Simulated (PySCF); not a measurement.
One of the candidates below gave these computed data.

All candidates are C6H7N3.

- Dipole: 1.11 D [PBE0/def2-SVPD]
- UV, first state: lowest singlet excitation: 5.65 eV (219 nm, f = 0.328) [TDDFT PBE0/def2-SVPD]
- Rotational structure: rotational constants A, B, C: 4.774, 0.973, 0.866 GHz [GFN2-xTB]
- 1H NMR: chemical shifts (computed TMS as zero) by class: 7.78 (1 H), 4.51 (2 H), 2.87 (1 H), 1.49 (3 H) ppm [GIAO PBE0/pcSseg-1]
- Triplet: lowest triplet excitation (Tamm–Dancoff): 4.08 eV [TDA PBE0/def2-SVPD]
- NMR, other nuclei: isotropic shieldings of nuclei other than C and H, by class: -105 (1 N), -95 (1 N), -16 (1 N) ppm [GIAO PBE0/pcSseg-1]
- 13C NMR: chemical shifts (computed TMS as zero) by class: 145.1 (1 C), 135.0 (1 C), 90.8 (1 C), 79.2 (1 C), 51.8 (1 C), 19.4 (1 C) ppm [GIAO PBE0/pcSseg-1]

Electronic properties: PySCF, gas phase, density fitting. Levels stand in brackets. One conformer (not necessarily the lowest) at the GFN2-xTB geometry, without solvent, vibrations or thermal averaging. NMR classes are plain means over equivalent atoms (diastereotopic ones count apart unless rotation or inversion swaps them), as if these changed places fast.

**Question.** Which candidate is it?
A. `c1cc(C2CC2)nnn1`
B. `C#Cc1cnn(CC)n1`
C. `C=Cc1ncc(C)nn1`
D. `c1cnc(C2CC2)nn1`

**Answer.** B. It is `C#Cc1cnn(CC)n1`. Numbering: `[CH:1]#[C:2][c:3]1[cH:4][n:5][n:6]([CH2:7][CH3:8])[n:9]1`. Its formula, C6H7N3, gives 5 degrees of unsaturation: 1 ring and 4 π bonds in the structure found (Kekulé form). 6 carbons fall into 6 classes; from least to most shielded: aromatic CH next to a ring nitrogen [C4] (145.1 ppm), substituted aromatic carbon [C3] (135.0 ppm), terminal alkyne carbon [C1] (90.8 ppm), alkyne carbon [C2] (79.2 ppm), chain sp3 carbon bound to nitrogen [C7] (51.8 ppm), methyl carbon [C8] (19.4 ppm). Hydrogen classes from least to most shielded: 1 H on an aromatic CH next to a ring nitrogen, C4 (7.78 ppm), 2 H on an sp3 carbon bound to nitrogen, C7 (4.51 ppm), 1 H on a terminal alkyne carbon, C1 (2.87 ppm), 3 H on a methyl carbon, C8 (1.49 ppm). The other shieldings belong to: -105 ppm, pyridine-type nitrogen [N9]; -95 ppm, pyridine-type nitrogen [N5]; -16 ppm, pyrrole-type nitrogen [N6]. S1 is mainly HOMO→LUMO (weight 0.90); the largest Löwdin shares of the orbital it empties are 0.23 on the terminal alkyne carbon, 0.18 on the alkyne carbon, 0.15 on the substituted aromatic carbon and 0.15 on the pyrrole-type nitrogen, of the orbital it fills 0.27 on a pyridine-type nitrogen, 0.16 on the pyrrole-type nitrogen, 0.14 on the terminal alkyne carbon and 0.13 on the substituted aromatic carbon. The optimised geometry has point group C1 and is an asymmetric top.

The others, at the same levels:
- `c1cc(C2CC2)nnn1` fails: it has 5 carbon classes against 6; its computed 13C shifts are 169.8 (1 C), 152.1 (1 C), 122.1 (1 C), 19.6 (1 C), 17.8 (2 C) ppm, 1H shifts are 8.97 (1 H), 7.19 (1 H), 1.79 (2 H), 1.73 (1 H), 1.33 (2 H) ppm and smallest rotational constant is 1.027 GHz (against 0.866 GHz).
- `c1cnc(C2CC2)nn1` fails: it has 5 carbon classes against 6; its computed 13C shifts are 177.6 (1 C), 153.9 (1 C), 152.8 (1 C), 20.2 (1 C), 16.3 (2 C) ppm, 1H shifts are 9.42 (1 H), 8.44 (1 H), 2.87 (1 H), 1.27 (2 H), 1.22 (2 H) ppm and smallest rotational constant is 1.043 GHz (against 0.866 GHz).
- `C=Cc1ncc(C)nn1` fails: its computed 13C shifts are 167.0 (1 C), 161.5 (1 C), 153.3 (1 C), 143.3 (1 C), 134.4 (1 C), 22.3 (1 C) ppm, 1H shifts are 8.62 (1 H), 7.59 (1 H), 7.50 (1 H), 6.32 (1 H), 2.89 (3 H) ppm and rotational constant A is 5.406 GHz (against 4.774 GHz).

Each candidate is one conformer, not necessarily the lowest. The conformers computed, where there is a choice (atom-mapped SMILES and torsion angles):
- `[CH:1]#[C:2][c:3]1[cH:4][n:5][n:6]([CH2:7][CH3:8])[n:9]1`: N5–N6–C7–C8 89°
- `[cH:1]1[cH:2][c:3]([CH:4]2[CH2:5][CH2:6]2)[n:7][n:8][n:9]1`: C2–C3–C4–C5 146°
- `[cH:1]1[cH:2][n:3][c:4]([CH:5]2[CH2:6][CH2:7]2)[n:8][n:9]1`: N3–C4–C5–C6 -33°
- `[CH2:1]=[CH:2][c:3]1[n:4][cH:5][c:6]([CH3:7])[n:8][n:9]1`: C1–C2–C3–N4 0°

Timing: 8 timed runs behind this (inputs of 16 atoms) needed 50 s to 2.5 min of wall time each (median 77 s), on one thread of Arm Neoverse V1 (where recorded). Of these: PBE0/pcSseg-1 NMR shielding (4 runs), 74 s to 1.7 min each; TDDFT PBE0/def2-SVPD, 2.5 min. The times give a sense of scale, and aren't a controlled comparison. Some hosts were shared with other jobs.
